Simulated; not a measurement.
Species: Cn I. Configuration: [Rn] 5f14 6d8 7s2 7d2 (a chosen configuration; the ground configuration is not known). Calculated with a radial shooting solver on a logarithmic mesh with Libxc functionals: scalar-relativistic Kohn-Sham, PBEsol, spin-polarised, spherical densities, finite nucleus; open shells are filled with parallel spins first (spin-orbit coupling, left out, can overturn this in heavy ions); Fermi nuclear charge, rms radius 6.07 fm (estimated from 0.836 A^(1/3) + 0.57 fm).

Unscreened Slater integrals over Kohn-Sham orbitals (cm^-1). They are taken over the spin-up orbitals. Empty in this configuration: 7p.

integral,value
"F0(7d,7d)",29243
"F2(7d,7d)",15842
"F4(7d,7d)",10518
"F0(7d,7s)",36988
"G2(7d,7s)",1515.4
"F0(7d,6d)",37487
"F2(7d,6d)",5061.9
"F4(7d,6d)",1729.1
"G0(7d,6d)",788.65
"G2(7d,6d)",1001.6
"G4(7d,6d)",821.09
"F0(7d,6p)",37898
"F2(7d,6p)",3362.7
"G1(7d,6p)",1447.6
"G3(7d,6p)",994.77
"F0(7d,7p)",35909
"F2(7d,7p)",12531
"G1(7d,7p)",9699.7
"G3(7d,7p)",6082.6
"F0(7s,7s)",89696
"F0(7s,6d)",100710
"G2(7s,6d)",34956
"F0(7s,6p)",108020
"G1(7s,6p)",13129
"F0(7s,7p)",70498
"G1(7s,7p)",34738
"F0(6d,6d)",122480
"F2(6d,6d)",65569
"F4(6d,6d)",44123
"F0(6d,6p)",139690
"F2(6d,6p)",69235
"G1(6d,6p)",77956
"G3(6d,6p)",49278
"F0(6d,7p)",74537
"F2(6d,7p)",26111
"G1(6d,7p)",12208
"G3(6d,7p)",9741.2
"F0(6p,6p)",170210
"F2(6p,6p)",93412
"F0(6p,7p)",77303
"F2(6p,7p)",18455
"G0(6p,7p)",2862.7
"G2(6p,7p)",4020.3
"F0(7p,7p)",60900
"F2(7p,7p)",32829

Derived for the open shells (J is the average intra-shell exchange parameter used in DFT+U). 6d: Racah B = F2/49 - 5 F4/441 = 837.9 cm^-1, C = 35 F4/441 = 3502 cm^-1, C/B = 4.18, F4/F2 = 0.673, J = (F2 + F4)/14 = 7835 cm^-1. 7d: Racah B = F2/49 - 5 F4/441 = 204.1 cm^-1, C = 35 F4/441 = 834.8 cm^-1, C/B = 4.09, F4/F2 = 0.664, J = (F2 + F4)/14 = 1883 cm^-1.

The calculation behind this took 0.49 s on one thread (processor not recorded).
